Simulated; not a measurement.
The numbers below are computed, except where a source is named.
Species: the uranium ion U4+. Configuration: [Rn] 5f2 (the NIST ground configuration). Code: a radial shooting solver on a logarithmic mesh with Libxc functionals. Model: scalar-relativistic Kohn-Sham, BLYP, spin-polarised, spherical densities, finite nucleus; open shells are filled with parallel spins first (spin-orbit coupling, left out, can overturn this in heavy ions); Fermi nuclear charge, rms radius 5.8571 fm.

Normalised radial functions P(r) = r R(r), r in bohr:

r,5d up,5f down
0.000544,0.0000,0.0000
0.0006282,0.0000,0.0000
0.0007313,0.0000,0.0000
0.0008446,0.0000,0.0000
0.0009754,0.0000,0.0000
0.001127,0.0000,0.0000
0.001311,0.0001,0.0000
0.001515,0.0001,0.0000
0.001749,0.0001,0.0000
0.002036,0.0002,0.0000
0.002352,0.0002,0.0000
0.002716,0.0004,0.0000
0.003137,0.0005,0.0000
0.003651,0.0008,0.0000
0.004217,0.0012,0.0000
0.00487,0.0017,0.0000
0.00567,0.0025,0.0000
0.006548,0.0036,0.0000
0.007562,0.0053,0.0000
0.008733,0.0076,0.0001
0.01017,0.0112,0.0001
0.01174,0.0161,0.0002
0.01356,0.0229,0.0004
0.01579,0.0330,0.0006
0.01823,0.0462,0.0010
0.02105,0.0640,0.0017
0.02432,0.0877,0.0028
0.02831,0.1203,0.0047
0.03269,0.1595,0.0075
0.03776,0.2073,0.0118
0.04395,0.2664,0.0189
0.05076,0.3279,0.0290
0.05862,0.3900,0.0436
0.0677,0.4444,0.0644
0.07882,0.4810,0.0946
0.09102,0.4814,0.1326
0.1051,0.4338,0.1804
0.1224,0.3194,0.2406
0.1413,0.1480,0.3037
0.1632,-0.0726,0.3665
0.1885,-0.3133,0.4201
0.2195,-0.5396,0.4536
0.2534,-0.6724,0.4503
0.2927,-0.6774,0.4016
0.3407,-0.5166,0.2939
0.3935,-0.2168,0.1398
0.4545,0.1791,-0.0552
0.5249,0.5968,-0.2734
0.611,0.9703,-0.5029
0.7057,1.1894,-0.6925
0.815,1.2448,-0.8325
0.9487,1.1392,-0.9120
1.096,0.9334,-0.9207
1.265,0.6870,-0.8723
1.461,0.4538,-0.7802
1.701,0.2588,-0.6522
1.965,0.1338,-0.5181
2.269,0.0603,-0.3865
2.642,0.0220,-0.2630
3.051,0.0071,-0.1684
3.523,0.0019,-0.0983
4.069,0.0004,-0.0510
4.737,0.0001,-0.0219
5.471,0.0000,-0.0083

5d up: eigenvalue -137.49 eV, 2 radial nodes at r = 0.156, 0.427 bohr, <r> = 0.880 bohr, 90 % of the charge inside 1.28 bohr. 5f down (empty): eigenvalue -38.911 eV, 1 radial node at r = 0.437 bohr, <r> = 1.33 bohr, 90 % of the charge inside 2.10 bohr.

The calculation behind this took 0.55 s (wall time) on one thread (processor not recorded).
